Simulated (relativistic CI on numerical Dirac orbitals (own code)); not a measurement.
**Charge states of lawrencium**

Computed by Dirac-Coulomb-Breit CI, separate exchange-only KLI orbitals for each configuration, model QED, valence Slater integrals scaled by 0.9 (own radial code, finite nucleus).

Each species is treated in one configuration, given outside its closed core. Radial values are for the open shell of highest l, unscaled and averaged over j; ζ includes the Breit term. Labels give the leading LS character, summed over repeated terms.

| Ion | Configuration | Its lowest level | LS weight (%) | g_J | g√(J(J+1)) | Next level | E (cm⁻¹) | ζ (cm⁻¹) |
| --- | --- | --- | --- | --- | --- | --- | --- | --- |
| Lr⁹⁷⁺ | 2s²2p² | ³P0 | 67 |  | 0.00 | ³P1 | 5.7273e+07 | 3.866e+07 |
| Lr⁹⁸⁺ | 2s²2p | ²P°1/2 | 100 | 0.552 | 0.48 | ²P°3/2 | 5.8558e+07 | 3.906e+07 |
| Lr⁹⁹⁺ | 2s² | ¹S0 | 100 |  | 0.00 |  |  |  |
| Lr¹⁰⁰⁺ | 2s | ²S1/2 | 100 | 1.888 | 1.63 |  |  |  |
| Lr¹⁰¹⁺ | 1s² | ¹S0 | 100 |  | 0.00 |  |  |  |

Cost: 5 timed runs behind this needed 0.06 to 0.08 s of wall time each (median 0.06 s), on one thread (processor not recorded).
